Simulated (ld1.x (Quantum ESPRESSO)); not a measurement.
# A failed generation for Po

Input:

```
&input
   title='Po', zed=84., rel=1, dft='PBE', iswitch=3,
   config='[Xe] 4f14 5d10 6s1 6p5',
   nld=3, rlderiv=2.35, eminld=-15.0, emaxld=5.0, deld=0.04
 /
 &inputp
   pseudotype=3, tm=.true., lloc=-2, rcloc=1.80,
   nlcc=.false.,
   which_augfun='PSQ', rmatch_augfun=0.85,
   file_pseudopw='Po.UPF', file_wfcaegen='ae.wfc', file_wfcncgen='nc.wfc', file_beta='beta', file_chi='chi', file_wfcusgen='us.wfc'
 /
6
5S  1  0   2.00   0.00  1.15  1.40  0.0
6S  2  0   1.00   0.00  1.15  1.40  0.0
5P  2  1   6.00   0.00  1.30  2.04  0.0
6P  3  1   5.00   0.00  1.30  2.04  0.0
5D  3  2  10.00   0.00  1.60  2.15  0.0
5D  3  2   0.00   0.30  1.60  2.15  0.0
 &test
   configts(1)='5s2 5p6 5d10 6s1 6p5'
 /
```

```bash
ld1.x < Po.in > Po.out
```

End of the output:

```
       (This warning will only be printed once per wavefunction)

       Zero norm: self consistency problem; state:  5 (l=  1, j=0.0)

 %%%%%%%%%%%%%%%%%%%%%%%%%%%%%%%%%%%%%%%%%%%%%%%%%%%%%%%%%%%%%%%%%%%%%%%%%%%%%%
     Error in routine chargeps (1):
     negative rho
 %%%%%%%%%%%%%%%%%%%%%%%%%%%%%%%%%%%%%%%%%%%%%%%%%%%%%%%%%%%%%%%%%%%%%%%%%%%%%%

     stopping ...
```

Why did it fail, and what change makes it run?

The run stopped because the pseudo-density turned negative during the self-consistent test, most likely because a state had been found with a wrong node count and its wave set to zero before. A run that differs only in the following succeeds: waves 5p (bound): rcut 1.30, rcutus 1.55 bohr; 6p (bound): rcut 1.30, rcutus 1.55 bohr. The answer isn't unique; the calculation gave this one.

Run times: of two timed runs behind this (1 unconverged or failed), the shorter lasted 0.49 s of wall time and the longer 1.9 s, on one thread (processor not recorded). Quantum ESPRESSO was version 7.5.
